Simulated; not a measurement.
The numbers below are computed, except where a source is named.
Kinetic energies: the exact non-interacting value of the Kohn-Sham orbitals and orbital-free approximations, in hartree. Species: Mg [Ne] 3s2; Rn3+ [Hg] 6p3; Al2+ [Ne] 3s1; Yb2+ [Xe] 4f14; Fe3+ [Ar] 3d5. Code: a radial shooting solver on a logarithmic mesh with Libxc functionals. Model: non-relativistic Kohn-Sham, PBE, spin-polarised, spherical densities, point nucleus. Every spin shell is full or empty, so the densities are truly spherical. Functionals are evaluated on that one density, not self-consistently.

functional         Mg     Rn3+     Al2+     Yb2+     Fe3+
exact         199.594  21863.7  240.969  13391.0  1260.47
Thomas-Fermi   183.78    20881   222.39    12736   1178.0
TF + vW/9      198.48    21720   239.80    13288   1251.1
TF + vW/5      210.23    22392   253.72    13729   1309.5
LC94           199.74    21872   241.33    13384   1260.5
revAPBEK       200.87    21906   242.63    13408   1265.1
Thakkar        199.53    21692   241.00    13283   1255.6
Pearson        195.61    21688   236.57    13265   1244.0
PG1            255.18    24504   306.74    15135   1513.4
Ernzerhof      199.99    21764   241.67    13318   1256.8

Run times: 5 timed runs behind this needed 0.11 to 0.27 s of wall time each (median 0.13 s), on one thread (processor not recorded).
